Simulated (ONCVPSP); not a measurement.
LDA (Perdew-Wang 92) ONCV dataset for Ba, fully relativistic all-electron reference.

```
Element                 : barium
Generator               : ONCVPSP 4.0.1
Type                    : optimised norm-conserving Vanderbilt (ONCV)
Functional              : LDA (Perdew-Wang 92)
Relativity              : fully relativistic
Frozen core             : [Xe]
Valence charge          : 2
Reference configuration : 5d1 6s1
Partial waves           : 6s: rc 3.15 bohr, ncon 4, nbas 8, qcut 1.8 1/bohr, 2 projectors, debl 1.3 Ha; p scattering state at 0.13 Ha: rc 3.95 bohr, ncon 5, nbas 9, qcut 1.8 1/bohr, 3 projectors, debl 2.7 Ha; 5d: rc 4.00 bohr, ncon 3, nbas 8, qcut 4.6 1/bohr, 3 projectors, debl 0.8 Ha; f scattering state at 0.42 Ha: rc 3.15 bohr, ncon 4, nbas 7, qcut 3.2 1/bohr, 2 projectors, debl 1.5 Ha
Local potential         : polynomial inside 2.45 bohr (lpopt 5, dvloc0 4 Ha)
Core correction         : Teter function, fcfact 6, rcfact 1.15
```

Open shells are filled in proportion to 2j + 1.

All-electron outer shells of the reference configuration (LDA (PZ), scalar-relativistic, ld1.x):

| shell | level (eV) | outermost node (bohr) | outermost maximum (bohr) |
| --- | --- | --- | --- |
| 5p | -17.65 | 0.86 | 1.67 |
| 6s | -2.94 | 1.97 | 4.16 |
| 5d | -1.47 | 1.00 | 2.62 |

**Question.** Does this generation succeed?

**Answer.** No. ONCVPSP 4.0.1 stopped with "optimize: ERROR ps0norm > uunorm, code will stop": the continuity conditions at rc already need more norm inside rc than the all-electron wave has, so norm conservation cannot be met. It happened in the s channel.

Time and hardware: the ONCVPSP run behind this lasted 0.98 s of wall time on one thread (processor not recorded).
